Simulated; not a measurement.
Polarisability of neutral hassium, [Rn] 5f14 6d6 7s2, at imaginary frequency. Method: scalar-relativistic Kohn-Sham, LB94 model potential, spin-unpolarised, spherical densities, finite nucleus; Fermi nuclear charge, rms radius 5.97 fm (estimated from 0.836 A^(1/3) + 0.57 fm); computed with a radial shooting solver on a logarithmic mesh with Libxc functionals. Response by self-consistent Sternheimer equations with the Hartree and adiabatic LDA kernel, the relativistic mass of each level held fixed and spin-orbit coupling left out.

| w (hartree) | alpha1(iw) (bohr^3) |
|---|---|
| 0.00266 | 38.76 |
| 0.0143 | 38.69 |
| 0.0360 | 38.30 |
| 0.0697 | 37.11 |
| 0.118 | 34.52 |
| 0.186 | 30.20 |
| 0.280 | 24.54 |
| 0.413 | 18.53 |
| 0.605 | 13.08 |
| 0.892 | 8.655 |
| 1.35 | 5.336 |
| 2.12 | 3.009 |
| 3.59 | 1.491 |
| 6.94 | 0.5833 |
| 17.5 | 0.1328 |

Static values: alpha1 = 38.76 bohr^3 (5.744 angstrom^3; uncoupled 81.54). C6 = 469.0, triple-dipole C9 = 12430 atomic units. One-pole (London) frequency 4 C6 / (3 alpha1^2) = 0.416 hartree, against 0.369 for minus the highest occupied eigenvalue. Recommended static value: 36 bohr^3 (Schwerdtfeger and Nagle, 2023 table).

Beside tabulated values, note that spin-unpolarised runs miss the spin-polarisation part of the exchange energy of open shells.

The run behind this took 1.4 s of wall time on one thread (processor not recorded).
